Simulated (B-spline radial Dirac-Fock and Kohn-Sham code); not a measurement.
# Md 3d5/2: cross section and angular parameters

System: the Md atom in the configuration [Rn] 5f13 7s2; threshold 4616.0 eV (orbital energy of the model). Method: Dirac-Hartree-Slater photoionisation with a Latter tail; cross sections with all multipoles, angular parameters from the dipole term and its interference with E2. Computed with a radial B-spline solver.

| hν (eV) | σ (kb) | β | γ | δ |
| --- | --- | --- | --- | --- |
| 4970 | 172 | 0.579 | -0.287 | -0.072 |
| 5414.7 | 136 | 0.841 | -0.396 | -0.039 |
| 7330 | ? | ? | ? | ? |
| 8047.8 | 43.1 | 1.224 | 0.163 | 0.083 |
| 8190 | 40.9 | 1.229 | 0.198 | 0.086 |
| 8290 | 39.4 | 1.232 | 0.223 | 0.088 |
| 12000 | 12.4 | 1.247 | 1.003 | 0.156 |

Q: Give the values at 7330 eV.

A: σ = 57.0 kb, β = 1.187, γ = -0.020, δ = 0.063.
